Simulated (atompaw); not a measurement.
**Scattering properties, PAW (atompaw) potential for Mg (Z = 12)**

```json
{
  "Element": "magnesium",
  "Generator": "atompaw 4.2.0.5",
  "Type": "PAW",
  "Functional": "PBE",
  "Relativity": "non-relativistic",
  "Frozen core": "[He] 2s2",
  "Valence charge": "8",
  "Reference configuration": "2p6 3s2 3p0",
  "Partial waves": "3s (bound): rc 2.45 bohr; 3s channel at 3.05 Ry: rc 2.45 bohr; 2p (bound): rc 0.80 bohr; 3p (bound, empty): rc 1.10 bohr",
  "Local potential": "troulliermartins scheme with l = 2 at 0 Ry, radius 1.65 bohr",
  "Core correction": "smooth core density matched at 1.35 bohr",
  "Augmentation charge": "besselshape compensation charge, radius 2.25 bohr; PAW radius 2.45 bohr; waves and projectors: custom rrkj vanderbiltortho"
}
```

The phase is arctan(r·u′/u) with u = r·R(r), unwrapped; energies in Ry, scanned from -5 to 5 Ry. A pole is an energy at which the radial function vanishes at the test radius. The pseudo phase is shifted by a multiple of π to meet the all-electron one at the reference energy, and phase errors are pseudo minus all-electron; the curves can meet again beyond the range given. Levels narrower than the energy grid can be missing from the lists of poles.

```csv
channel,radius (bohr),reference energy (Ry),"poles, all-electron","poles, pseudo",unbroken range about the reference energy with phases within 0.05 rad,phase error 1 Ry above the reference energy (rad)
s,2.47,-0.35,1.83,"1.82, 4.28",below 4.0,-0.001
p,2.47,-0.10,"-3.40, 2.58","-3.40, 2.58",the whole range,+0.000
```

Phases in the s channel:

| E (Ry) | all-electron | pseudo |
| --- | --- | --- |
| -5.00 | 1.375 | 1.372 |
| -4.76 | 1.369 | 1.366 |
| -4.52 | 1.362 | 1.359 |
| -4.28 | 1.354 | 1.352 |
| -4.04 | 1.346 | 1.344 |
| -3.80 | 1.337 | 1.335 |
| -3.56 | 1.327 | 1.325 |
| -3.32 | 1.316 | 1.314 |
| -3.08 | 1.302 | 1.301 |
| -2.84 | 1.287 | 1.286 |
| -2.60 | 1.269 | 1.268 |
| -2.36 | 1.248 | 1.247 |
| -2.12 | 1.222 | 1.220 |
| -1.88 | 1.189 | 1.187 |
| -1.64 | 1.146 | 1.145 |
| -1.40 | 1.088 | 1.087 |
| -1.16 | 1.005 | 1.004 |
| -0.92 | 0.878 | 0.878 |
| -0.68 | 0.669 | 0.669 |
| -0.44 | 0.306 | 0.306 |
| -0.20 | -0.235 | -0.235 |
| 0.04 | -0.736 | -0.737 |
| 0.28 | -1.048 | -1.049 |
| 0.52 | -1.230 | -1.231 |
| 0.76 | -1.343 | -1.344 |
| 1.00 | -1.420 | -1.421 |
| 1.24 | -1.476 | -1.478 |
| 1.48 | -1.520 | -1.522 |
| 1.72 | -1.556 | -1.558 |
| 1.96 | -1.588 | -1.588 |
| 2.20 | -1.615 | -1.616 |
| 2.44 | -1.641 | -1.642 |
| 2.68 | -1.667 | -1.667 |
| 2.92 | -1.693 | -1.693 |
| 3.16 | -1.720 | -1.720 |
| 3.40 | -1.750 | -1.750 |
| 3.64 | -1.784 | -1.787 |
| 3.88 | -1.824 | -1.840 |
| 4.12 | -1.875 | -1.994 |
| 4.36 | -1.943 | -4.910 |
| 4.60 | -2.038 | -5.046 |
| 4.84 | -2.184 | -5.153 |

The atompaw run behind this took 0.35 s on one thread (processor not recorded).
